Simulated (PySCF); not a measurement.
Rn(2+) (radon, charge +2): PBE0 calculation

Configuration: [Xe] 4f14 5d10 6s2 6p4, high-spin 3P determinant. Computed with PySCF 2.14 in cc-pVDZ-PP with ECP60MDF, with scalar relativity through the core potential.

- Total energy: -287.5368 hartree
- One-electron energy: -481.5211 hartree
- Hartree (Coulomb) energy: 214.0741 hartree
- Exchange-correlation energy: -20.0899 hartree
- ⟨S²⟩: 2.0014
- ⟨L²⟩: 2.004
- Sum of ⟨r⟩: 30.43 bohr
- Sum of ⟨r²⟩: 49.99 bohr²
- Traceless quadrupole moment −½Σ⟨3z² − r²⟩ along its main axis: -2.33 e·bohr²
- Time after the integrals: 0.36 s of wall time on 1 thread of Neoverse-V1 (shared host)

```json
{"shell": "5s α", "electrons": "1", "mean orbital energy (eV)": "-225.89", "spread (eV)": "0", "rms radius, mean of both spins (bohr)": "0.827"}
{"shell": "5s β", "electrons": "1", "mean orbital energy (eV)": "-225.55", "spread (eV)": "0", "rms radius, mean of both spins (bohr)": "0.827"}
{"shell": "5p α", "electrons": "3", "mean orbital energy (eV)": "-154.29", "spread (eV)": "0.856", "rms radius, mean of both spins (bohr)": "0.931"}
{"shell": "5p β", "electrons": "3", "mean orbital energy (eV)": "-154.00", "spread (eV)": "0.583", "rms radius, mean of both spins (bohr)": "0.931"}
{"shell": "5d α", "electrons": "5", "mean orbital energy (eV)": "-68.909", "spread (eV)": "0.964", "rms radius, mean of both spins (bohr)": "1.15"}
{"shell": "5d β", "electrons": "5", "mean orbital energy (eV)": "-68.519", "spread (eV)": "0.685", "rms radius, mean of both spins (bohr)": "1.15"}
{"shell": "6s α", "electrons": "1", "mean orbital energy (eV)": "-43.412", "spread (eV)": "0", "rms radius, mean of both spins (bohr)": "1.92"}
{"shell": "6s β", "electrons": "1", "mean orbital energy (eV)": "-41.106", "spread (eV)": "0", "rms radius, mean of both spins (bohr)": "1.92"}
{"shell": "6p α", "electrons": "3", "mean orbital energy (eV)": "-27.099", "spread (eV)": "1.345", "rms radius, mean of both spins (bohr)": "2.39"}
{"shell": "6p β", "electrons": "1", "mean orbital energy (eV)": "-25.321", "spread (eV)": "0", "rms radius, mean of both spins (bohr)": "2.39"}
```

Energies and moments cover only the electrons outside the core potential. Spin-orbit coupling is strong in this species (close to jj coupling), so the high-spin LS determinant is a model state, not a physical level.
